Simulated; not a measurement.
Species: 2,6-lutidine, C7H9N, net charge 0, singlet state. SMILES: Cc1cccc(C)n1
Geometry: optimised at B3LYP-D3(BJ)/def2-TZVP.

Quantity: vertical triplet-singlet gap (E(triplet) - E(singlet); each state is the SCF solution reached for its spin; for the triplet the Hartree-Fock reference is unstable and T1 is 0.026; for the singlet the Hartree-Fock reference is unstable and T1 is 0.012), in eV. Valence correlation only, unless marked. Open shells are spin-unrestricted. Spin-orbit coupling is left out. No relativistic terms. 

| level | program | vertical triplet-singlet gap (eV) |
|---|---|---|
| HF/aug-cc-pVTZ | unnamed code | 3.41 |
| SVWN5/def2-TZVPD | unnamed code | 4.08 |
| PBE/def2-TZVPD | unnamed code | 4.04 |
| r2SCAN/def2-TZVPD | unnamed code | 4.06 |
| B3LYP/def2-TZVPD | unnamed code | 4.24 |
| PBE0/def2-TZVPD | unnamed code | 4.18 |
| BHLYP/def2-TZVPD | unnamed code | 4.20 |
| CAM-B3LYP/def2-TZVPD | unnamed code | 4.29 |
| wB97M-V/def2-TZVPD | unnamed code | 4.45 |
| wB97X-V/def2-TZVPD | unnamed code | 4.41 |
| B2PLYP/def2-TZVPD | unnamed code | 4.51 |
| RI-MP2/aug-cc-pVTZ | unnamed code | 5.53 |
| CCSD/aug-cc-pVDZ | unnamed code | 4.40 |
| CCSD(T)/aug-cc-pVDZ | unnamed code | 4.49 |
